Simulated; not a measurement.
Isoelectronic series with 38 electrons, all held in the configuration [Kr] 4d2, which need not be the ground one along the series. Method: scalar-relativistic Kohn-Sham, PBE, spin-polarised, spherical densities, finite nucleus; open shells are filled with parallel spins first (spin-orbit coupling, left out, can overturn this in heavy ions); Fermi nuclear charge, rms radius of each element as measured or else 0.836 A^(1/3) + 0.57 fm; computed with a radial shooting solver on a logarithmic mesh with Libxc functionals. Total energies (hartree) and mean radii <r> (bohr) (* marks an orbital that is empty in some or all of the ions):

| ion | E (hartree) | 5s up* | 4d down* | 4d up | 4p down |
|---|---|---|---|---|---|
| Cm58+ | -28528.0490 | 0.4673 | 0.2867 | 0.2866 | 0.2892 |
| Es61+ | -30742.2001 | 0.4450 | 0.2746 | 0.2745 | 0.2770 |
| No64+ | -33074.6582 | 0.4242 | 0.2635 | 0.2634 | 0.2656 |
| Db67+ | -35532.8951 | 0.4048 | 0.2532 | 0.2532 | 0.2551 |
| Hs70+ | -38126.7985 | 0.3866 | 0.2437 | 0.2436 | 0.2452 |
| Rg73+ | -40863.9528 | 0.3694 | 0.2348 | 0.2347 | 0.2360 |
| Fl76+ | -43758.3199 | 0.3532 | 0.2265 | 0.2265 | 0.2273 |
| Ts79+ | -46824.1796 | 0.3377 | 0.2188 | 0.2187 | 0.2191 |

Cost: 8 timed runs behind this took 0.21 to 0.23 s of wall time each (median 0.21 s), on one thread (processor not recorded).
